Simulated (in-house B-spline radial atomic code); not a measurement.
## The rutherfordium ion Rf⁶³⁺: [Kr] 4d5

Level of theory: Dirac-Kohn-Sham PBE, spherical fractional occupations, Fermi nucleus of rms radius 5.95324 fm; calculated with a B-spline radial code for spherical atoms.

Screening seen three ways: the hydrogenic charge with the same mean radius, Z_r = [3n² - l(l+1)]/(2<r>), the one with the same energy, Z_e = n√(-2ε), and Slater's rules. Values are occupation-weighted means over j. An effective charge above Z reflects the relativistic contraction of the inner shells.

| shell | electrons | ε (eV) | <r> (bohr) | Z_r | Z_e | Slater |
| --- | --- | --- | --- | --- | --- | --- |
| 1s | 2 | -160860 | 0.01125 | 133.36 | 108.73 | 103.70 |
| 2s | 2 | -34550 | 0.04623 | 129.79 | 100.78 | 99.85 |
| 2p | 6 | -28846 | 0.04459 | 112.13 | 92.09 | 99.85 |
| 3s | 2 | -11689 | 0.1202 | 112.30 | 87.93 | 92.75 |
| 3p | 6 | -10103 | 0.1254 | 99.67 | 81.75 | 92.75 |
| 3d | 10 | -8686.9 | 0.1165 | 90.11 | 75.80 | 82.85 |
| 4s | 2 | -5425.6 | 0.2435 | 98.55 | 79.88 | 76.25 |
| 4p | 6 | -4844 | 0.2583 | 89.04 | 75.47 | 76.25 |
| 4d | 5 | -4296.6 | 0.2599 | 80.79 | 71.08 | 66.60 |

The least bound orbital is 4d5/2 at -4252 eV, while the most diffuse is 4p3/2 (<r> = 0.2684 bohr against 0.2631 bohr): energy order and size order differ.

Spin-orbit splittings of the orbital energies (j = l + 1/2 above j = l - 1/2 when positive): 2p 7199 eV, 3p 1755 eV, 3d 329.2 eV, 4p 586.4 eV, 4d 111.5 eV.

For the 1s electron the small component carries 17.1 % of the norm, the zero-frequency Breit interaction raises the level by 794.5 eV, self-energy by 590.7 eV, and vacuum polarisation lowers it by 180 eV.

Run time: the run behind this took 0.76 s (wall time) on one thread (processor not recorded).
